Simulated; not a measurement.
A set of 12 reactions (redistribution), with CCSD(T)/CBS values in kJ/mol:

```tsv
reaction	ΔE
`F[SiH]([SiH3])Cl` + `O[SiH](O)[SiH2]Cl` → `O[SiH](O)[SiH2][SiH3]` + `F[SiH](Cl)Cl`	-28.9
`[SiH3]C[SiH2]C=S` + `O[BH][AlH2]` → `[AlH2][SiH2]C[SiH3]` + `OBC=S`	-62.2
`CC[Si]O` + `[NH2][Sn][Br]` → `N[Si]O` + `C[CH2][Sn][Br]`	-38.8
`[Cl][GeH2][GeH3]` + `O[SiH]([SiH3])S` → `O[SiH](S)[GeH3]` + `[SiH3][GeH2][Cl]`	0.7
`[CH3][GeH]([Cl])[SeH]` + `N[SiH]([SiH3])[SiH3]` → `N[SiH]([SiH3])[SeH]` + `[CH3][GeH]([SiH3])[Cl]`	-21.7
`C=C[SiH2][SiH3]` + `OCC[SiH2]O` → `O[SiH2]CC[SiH3]` + `C=C[SiH2]O`	-151.5
`BS[SiH](C)Cl` + `[SiH3]CC[SiH2]Cl` → `BCC[SiH3]` + `C[SiH](Cl)S[SiH2]Cl`	22.0
`F[SiH]([SiH3])Cl` + `CC#[C][GeH3]` → `F[SiH](Cl)C#[C][GeH3]` + `C[SiH3]`	-65.9
`C=CB[SeH]` + `O=C1C[SiH]1[SiH2]O` → `C=CB(O)[SeH]` + `O=C1C[SiH]1[SiH3]`	-28.6
`C=CB[SeH]` + `ClC[SiH2]Cl` → `ClC[SiH2][SeH]` + `C=CBCl`	24.0
`[NH2][Al]([OH])[F]` + `BCCl` → `[OH][Al]([F])[CH2]Cl` + `BN`	-55.4
`[NH2][Al]([OH])[F]` + `[CH3][SnH]([OH])[Br]` → `[NH2][Al]([F])[Br]` + `[CH3][SnH]([OH])[OH]`	55.6
```

Program: an electronic-structure code. Geometries: PBE0-D4/def2-TZVP. ΔE: electronic, gas phase. CCSD(T)/CBS adds triple-zeta CCSD(T) − MP2 to the extrapolated MP2 energy (def2 sets, frozen cores). This one scheme is used for every species. Functionals use def2-TZVPP. Elements past krypton have def2 core potentials. For Br, Ge, Se, Sn outer-core shells are correlated without core-valence functions, which leaves a few kJ/mol of doubt a bond. Scalar relativity is left out up to krypton. One conformer a species, not always the lowest. Close contacts that the SMILES don't draw, and that count in the energies: Cl···Al 2.59 Å in `[OH][Al]([F])[CH2]Cl`.

**Question.** Give the mean, mean absolute and largest difference (level minus CCSD(T)/CBS, kJ/mol) for: PBE-D4, r2SCAN-D4, PBE0-D4, B2PLYP, r2SCAN, MP2/def2-TZVPP, SCS-MP2/def2-TZVPP, CCSD/def2-TZVPP, CCSD(T)/def2-TZVPP, HF/def2-QZVPP, MP2/def2-QZVPP, SCS-MP2/def2-QZVPP, HF/CBS(def2), MP2/CBS(def2). (Estimate.)

**Answer.** The program gave:
| level | mean | mean absolute | largest |
| --- | --- | --- | --- |
| PBE-D4 | 2.0 | 8.4 | 22.7 |
| r2SCAN-D4 | 0.1 | 4.0 | -8.6 |
| PBE0-D4 | 1.3 | 6.0 | 18.0 |
| B2PLYP | 1.2 | 1.7 | -2.9 |
| r2SCAN | 0.2 | 4.0 | -8.9 |
| MP2/def2-TZVPP | -2.2 | 2.8 | -10.0 |
| SCS-MP2/def2-TZVPP | -0.6 | 2.6 | -7.7 |
| CCSD/def2-TZVPP | 0.5 | 1.6 | 3.3 |
| CCSD(T)/def2-TZVPP | -0.2 | 2.4 | 4.2 |
| HF/def2-QZVPP | 3.7 | 7.0 | 16.5 |
| MP2/def2-QZVPP | -2.0 | 3.0 | -12.7 |
| SCS-MP2/def2-QZVPP | -0.4 | 3.1 | -9.3 |
| HF/CBS(def2) | 3.7 | 7.1 | 16.7 |
| MP2/CBS(def2) | -2.0 | 3.4 | -13.5 |

The largest T1 diagnostic in the set is 0.017, for `O=C1C[SiH]1[SiH3]` (customary mark 0.02).

CCSD(T)/CBS is a level of theory with its own doubt, and the functionals carry their triple-zeta basis error, so these figures describe this set and don't rank the functionals.

Wall-clock times of runs on species here (5 to 15 atoms): PBE-D4/def2-TZVPP single point (45 runs), 0.7 to 6.5 s each on 2 to 4 threads, plus one NVIDIA H100 GPU for 3 of the runs; r2SCAN-D4/def2-TZVPP single point (45 runs), 1.1 to 12 s each on 2 to 4 threads, plus one NVIDIA H100 GPU for 3 of the runs; PBE0-D4/def2-TZVP relaxation (45 runs), 2.9 s to 1.7 min each on 2 to 4 threads, plus one NVIDIA H100 GPU for 5 of the runs; PBE0-D4/def2-TZVP vibrational analysis (33 runs), 9 s to 4.1 min each on 2 to 4 threads, plus one NVIDIA H100 GPU for 2 of the runs. They ran on various AMD EPYC, Arm Neoverse and Intel Xeon processors (where recorded). Some hosts and some GPUs were shared with other jobs. The program was a development build.
